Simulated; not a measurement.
A set of 12 reactions (isomerisation), with CCSD(T)/CBS values in kJ/mol:

| reaction | ΔE |
| --- | --- |
| `COC=N` → `C=NCO` | 39.9 |
| `CN[SiH2]CCl` → `CCN[SiH2]Cl` | -151.1 |
| `C#CS(C)(=O)=O` → `O=S1(=O)C=CC1` | -84.8 |
| `OC1(O)C=CS1` → `C#CS(C)(=O)=O` | 132.7 |
| `CCCCF` → `CC(C)CF` | -5.1 |
| `C[Si](C)(Cl)Cl` → `C[SiH2]C(Cl)Cl` | 361.5 |
| `C=[C]1O[CH2][AlH]1` → `C[C]1=[C](O)[AlH]1` | -13.9 |
| `BNC(C)C` → `BN(C)CC` | 39.3 |
| `C=C=C(S)O[SiH3]` → `C=C[SiH2]C(=O)S` | -49.3 |
| `Br[SiH]1C=NC1` → `BrC[SiH]1C=N1` | 133.1 |
| `N[SiH2][GeH2][SH]` → `N[SiH2][S][GeH3]` | -60.7 |
| `CC(C)(C)C#N` → `CCCCC#N` | 10.7 |

Program: an electronic-structure code. Geometries: PBE0-D4/def2-TZVP. ΔE: electronic, gas phase. CCSD(T)/CBS is the MP2 limit (def2-TZVPP, def2-QZVPP) plus CCSD(T) − MP2 in def2-TZVPP, frozen cores. Functionals use def2-TZVPP. B3LYP here is the variant with VWN-RPA as its local correlation; programs differ in this. For Br, Ge outer-core shells are correlated without core-valence functions, which leaves a few kJ/mol of doubt a bond. Scalar relativity is left out up to krypton. Each species was taken in one conformer, which may not be the lowest. Close contacts that the SMILES don't draw, and that count in the energies: Al···O 2.41 Å in `C=[C]1O[CH2][AlH]1`; N···Si 2.35 Å in `Br[SiH]1C=NC1`.

Q: Give the mean, mean absolute and largest difference (level minus CCSD(T)/CBS, kJ/mol) for: r2SCAN-D4, PBE0-D4, B3LYP-D4, ωB97X-V, ωB97M-V, r2SCAN, PBE0, MP2/def2-TZVPP, SCS-MP2/def2-TZVPP, CCSD/def2-TZVPP, HF/def2-QZVPP, MP2/def2-QZVPP, SCS-MP2/def2-QZVPP, MP2/CBS(def2). (Estimate.)

A: the program gave:
| level | mean | mean absolute | largest |
| --- | --- | --- | --- |
| r2SCAN-D4 | -0.5 | 3.7 | 12.6 |
| PBE0-D4 | 0.5 | 6.6 | 22.7 |
| B3LYP-D4 | 1.6 | 4.0 | 8.5 |
| ωB97X-V | 0.7 | 4.6 | 14.2 |
| ωB97M-V | 1.7 | 3.5 | 17.9 |
| r2SCAN | -0.5 | 3.8 | 12.5 |
| PBE0 | 0.3 | 6.9 | 22.5 |
| MP2/def2-TZVPP | -0.5 | 4.9 | -11.4 |
| SCS-MP2/def2-TZVPP | -0.4 | 3.1 | -11.4 |
| CCSD/def2-TZVPP | 1.9 | 2.5 | 17.0 |
| HF/def2-QZVPP | 3.0 | 6.2 | 14.7 |
| MP2/def2-QZVPP | -1.3 | 6.0 | -22.6 |
| SCS-MP2/def2-QZVPP | -1.1 | 4.1 | -21.6 |
| MP2/CBS(def2) | -1.5 | 6.6 | -26.6 |

The largest T1 diagnostic in the set is 0.017, for `O=S1(=O)C=CC1` (customary mark 0.02).

CCSD(T)/CBS is a level of theory with its own doubt, and the functionals carry their triple-zeta basis error, so these figures describe this set and don't rank the functionals.

Wall times of runs on species here (9 to 15 atoms): PBE0-D4/def2-TZVPP single point (23 runs), 2 to 11 s each on 2 to 4 threads, plus one NVIDIA H100 GPU for 2 of the runs; wB97X-V/def2-TZVPP single point (23 runs), 3.1 to 20 s each on 2 to 4 threads, plus one NVIDIA H100 GPU for 2 of the runs; MP2/def2-QZVPP single point (23 runs), 3.8 to 73 s each on 2 to 4 threads, plus one NVIDIA H100 GPU for 2 of the runs; CCSD(T)/def2-TZVPP single point (23 runs), 4.6 s to 14 min each on 2 to 4 threads, plus one NVIDIA H100 GPU for 2 of the runs. They ran on various AMD EPYC, Arm Neoverse and Intel Xeon processors (where recorded). Some hosts and some GPUs were shared with other jobs. The program was a development build.
